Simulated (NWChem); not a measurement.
Isomers of C4H4O2, each optimised at PBE0/def2-SVP with NWChem, gas phase unless a solvent is named. Flexible species stand in one conformer each, which need not be the lowest.  Relative energies count from the lowest isomer at each level and are electronic, without zero-point energy, on those geometries.

A: O=C1C=COC1
B: O=C1CC=CO1
C: C#CC1OCO1
D: O=C[C@@H]1C=CO1

| quantity | A | B | C | D |
|---|---|---|---|---|
| relative energy, PBE0/def2-TZVP (kcal/mol) | 8.9 | 0.0 | 77.0 | (withheld) |
| dipole (D), PBE0/def2-SVP | 2.81 | 3.72 | 0.18 | (withheld) |
| orbital gap (eV), PBE0/def2-SVP | 5.96 | 6.78 | 7.48 | (withheld) |
| highest harmonic frequency (cm⁻¹), PBE0/def2-SVP | 3299 | 3295 | 3486 | (withheld) |

Task: What belongs in the gaps?

Result: 
- relative energy, PBE0/def2-TZVP (kcal/mol), D: 49.5
- dipole (D), PBE0/def2-SVP, D: 2.57
- orbital gap (eV), PBE0/def2-SVP, D: 6.16
- highest harmonic frequency (cm⁻¹), PBE0/def2-SVP, D: 3325
